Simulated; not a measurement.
Start from `[SiH3]CC[SiH3]` and change one atom or group to get `[SiH3]CCBr`.

PBE0-D4/def2-TZVP geometries, multiplicity 1. Each molecule was computed in one conformer, which needn't be the lowest.

Scalar relativity is left out up to krypton.

```json
{"property": "HOMO–LUMO gap (B3LYP/def2-TZVPP) / eV", "`[SiH3]CC[SiH3]`": "7.96"}
{"property": "HOMO energy (B3LYP/def2-TZVPP) / eV", "`[SiH3]CC[SiH3]`": "-7.82"}
{"property": "HOMO energy (PBE/def2-TZVPP) / eV", "`[SiH3]CC[SiH3]`": "-6.82"}
{"property": "HOMO energy (PBE0/def2-TZVPP) / eV", "`[SiH3]CC[SiH3]`": "-8.01"}
{"property": "size of the dipole moment (ωB97M-V/def2-TZVPP) / D", "`[SiH3]CC[SiH3]`": "0.01"}
{"property": "HOMO–LUMO gap (PBE0/def2-TZVPP) / eV", "`[SiH3]CC[SiH3]`": "8.39"}
```

**Question.** Give the same properties after the change, and the shifts. (Estimate.)

**Answer.** Computed: 
```tsv
property	`[SiH3]CCBr`	shift
HOMO–LUMO gap (B3LYP/def2-TZVPP) / eV	7.10	-0.86
HOMO energy (B3LYP/def2-TZVPP) / eV	-7.61	0.21
HOMO energy (PBE/def2-TZVPP) / eV	-6.60	0.22
HOMO energy (PBE0/def2-TZVPP) / eV	-7.87	0.14
size of the dipole moment (ωB97M-V/def2-TZVPP) / D	1.62	1.61
HOMO–LUMO gap (PBE0/def2-TZVPP) / eV	7.62	-0.77
```

With PBE0 the HOMO rises by 0.14 eV and the LUMO falls by 0.63 eV, so the gap narrows by about 0.77 eV. PBE moves the HOMO by 0.22 eV and ωB97M-V by 0.08 eV.

B3LYP here is the variant with VWN-RPA as its local correlation; programs differ in this.

Spin–orbit coupling is left out; it splits and shifts lone-pair levels of the heavy atoms by tenths of an eV.

Positive LUMOs are unbound, so they and the gaps depend on the basis.

Wall-clock times of runs on species here (11 to 14 atoms): PBE0-D4/def2-TZVPP single point (2 runs), 2.9 s each; B97M-V/def2-TZVPP single point, 8.5 s; wB97M-V/def2-TZVPP single point (2 runs), 9.5 to 11 s each; PBE0-D4/def2-TZVP relaxation (2 runs), 17 to 18 s each; PBE0-D4/def2-TZVP vibrational analysis, 2.2 min. They ran on 4 threads of AMD EPYC 7B13 or Arm Neoverse V2. The hosts were shared, so the times are rough. The program was a development build.
